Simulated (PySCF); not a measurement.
Compound: C5H7N3.
Geometry (GFN2-xTB, Å), atoms numbered from 1 in this order:
```
atom  x, y, z in Å
C1    -1.940   -0.019   -0.473
C2    -1.004    0.236    0.711
C3     0.416    0.053    0.286
C4     1.076   -1.174    0.332
N5     2.322   -1.312   -0.093
N6     2.964   -0.301   -0.573
N7     2.437    0.873   -0.652
C8     1.195    1.081   -0.241
H9    -1.815   -1.033   -0.846
H10   -2.975    0.113   -0.168
H11   -1.726    0.675   -1.284
H12   -1.148    1.254    1.077
H13   -1.238   -0.463    1.517
H14    0.604   -2.069    0.718
H15    0.827    2.094   -0.335
```

The closed-shell ground state was solved at several levels (PySCF, density fitting, gas phase, non-relativistic).

| level | basis functions | total energy (Eh) | HOMO (eV) | LUMO (eV) | gap (eV) | dipole (D) |
| --- | --- | --- | --- | --- | --- | --- |
| PBE0/pcSseg-1 | 171 | -358.4651 | -7.02 | -1.69 | 5.33 | 5.90 |
| B3LYP/pcJ-1 | 286 | -358.9362 | -6.69 | -1.86 | 4.83 | 5.85 |

Estimate the row for CAM-B3LYP/def2-SVPD, a basis of 216 functions; the other rows only guide the guess.

Total energy -358.4952 Eh, HOMO -8.40 eV, LUMO -0.56 eV, gap 7.84 eV, dipole 5.94 D.

Over all these levels, which gives the widest orbital gap and which the narrowest?

CAM-B3LYP/def2-SVPD (range-separated hybrid) has the widest, 7.84 eV, and B3LYP/pcJ-1 (global hybrid, 20 % exact exchange) the narrowest, 4.83 eV. Functional and basis both differ between the two, so the spread mixes both effects.

How far do the dipole and the HOMO energy spread over the levels?

The dipole runs from 5.85 to 5.94 D (mean 5.90 D) and the HOMO from -8.40 to -6.69 eV.

One conformer stands for the species.

Wall-clock times with 15 atoms in the input: PBE0/pcSseg-1 NMR shielding, 20 s on one thread of Arm Neoverse V1; TDDFT CAM-B3LYP/def2-SVPD, 36 s on one thread (processor not recorded); B3LYP/pcJ-1 indirect spin-spin coupling, 3.2 min on one thread (processor not recorded). The times give a sense of scale, and aren't a controlled comparison. Some hosts were shared, so the times are rough.
